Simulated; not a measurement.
Reaction (cleavage of the Si–Al bond): `[CH3][Al]([Cl])[SiH](O)F` + `[OH][GeH3]` → `O[SiH](F)[O][GeH3]` + `[CH3][AlH][Cl]`

Computed with an electronic-structure code on PBE0-D4/def2-TZVP structures; ΔE is electronic, products minus reactants. CCSD(T)/CBS is the MP2 limit (def2-TZVPP, def2-QZVPP) plus CCSD(T) − MP2 in def2-TZVPP, frozen cores. For Ge outer-core shells are correlated without core-valence functions, which leaves a few kJ/mol of doubt a bond. Scalar relativity is left out up to krypton. Each species was taken in one conformer, which may not be the lowest.

| species | HF/def2-QZVPP energy (Eh) |
| --- | --- |
| `[CH3][Al]([Cl])[SiH](O)F` | -1205.80311 |
| `[OH][GeH3]` | -2152.65251 |
| `O[SiH](F)[O][GeH3]` | -2616.77798 |
| `[CH3][AlH][Cl]` | -741.74926 |

Question: Work out ΔE.

Answer: ΔE = (-2616.77798) + (-741.74926) − (-1205.80311) − (-2152.65251) = -0.07162 Eh = -1.95 eV. CCSD(T)/CBS gives -1.65 eV.

Largest T1 diagnostic among the species: 0.012.

In def2-TZVPP, CCSD(T) changes the Hartree–Fock value by +0.26 eV (the triples alone add +0.04 eV) and MP2 changes it by +0.19 eV. From PBE to PBE0 (25 % exact exchange), in def2-TZVPP and without D4, ΔE moves by −0.14 eV.

Wall-clock times of runs on species here (6 to 11 atoms): PBE0-D4/def2-TZVPP single point (4 runs), 0.4 to 3 s each; PBE0-D4/def2-TZVP vibrational analysis (3 runs), 11 s to 1.8 min each. They ran on 2 to 4 threads of Intel Xeon 6975P-C or Intel Xeon Platinum 8581C (where recorded). Some hosts were shared, and the program was a development build.
